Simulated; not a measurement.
The numbers below are computed, except where a source is named.
Species: the lawrencium ion Lr2+. Configuration: [Rn] 5f14 7s1 (the NIST ground configuration).

Level of theory: Dirac Kohn-Sham, PBE, spin-unpolarised, spherical densities, finite nucleus; Fermi nuclear charge, rms radius 5.95 fm (estimated from 0.836 A^(1/3) + 0.57 fm) (a radial shooting solver on a logarithmic mesh with Libxc functionals).

Energy parts (eV):
total: -1026570.64
kinetic: 1351033.51
electron-nucleus: -2736135.53
Hartree: 374694.55
exchange-correlation: -16163.18

Orbitals (lengths in bohr, moments of r in powers of bohr; r(max) is where P^2 peaks):
orbital,occ.,eigenvalue (eV),r(max)
1s1/2,2,-153267.6,0.006496
2s1/2,2,-29954.53,0.04045
2p1/2,2,-29057.03,0.02771
2p3/2,4,-22226.95,0.03820
3s1/2,2,-7834.010,0.1151
3p1/2,2,-7409.564,0.1056
3p3/2,4,-5790.163,0.1261
3d3/2,4,-5123.687,0.09607
3d5/2,6,-4820.163,0.1013
4s1/2,2,-2132.521,0.2550
4p1/2,2,-1931.841,0.2498
4p3/2,4,-1486.452,0.2882
4d3/2,4,-1170.906,0.2746
4d5/2,6,-1093.297,0.2850
4f5/2,6,-677.5352,0.2364
4f7/2,8,-655.6005,0.2409
5s1/2,2,-510.8057,0.5157
5p1/2,2,-426.0487,0.5244
5p3/2,4,-307.8002,0.5998
5d3/2,4,-183.9916,0.6308
5d5/2,6,-166.6876,0.6540
5f5/2,6,-29.4051,0.7559
5f7/2,8,-26.7448,0.7724
6s1/2,2,-86.5852,1.074
6p1/2,2,-60.6834,1.157
6p3/2,4,-42.1152,1.377
7s1/2,1,-18.2111,2.673

The highest occupied level is 7s1/2 at -18.211 eV. The electron density at the nucleus is 1.574e+07 e/bohr^3.

Timing: the calculation behind this needed 0.17 s of wall time on one thread (processor not recorded).
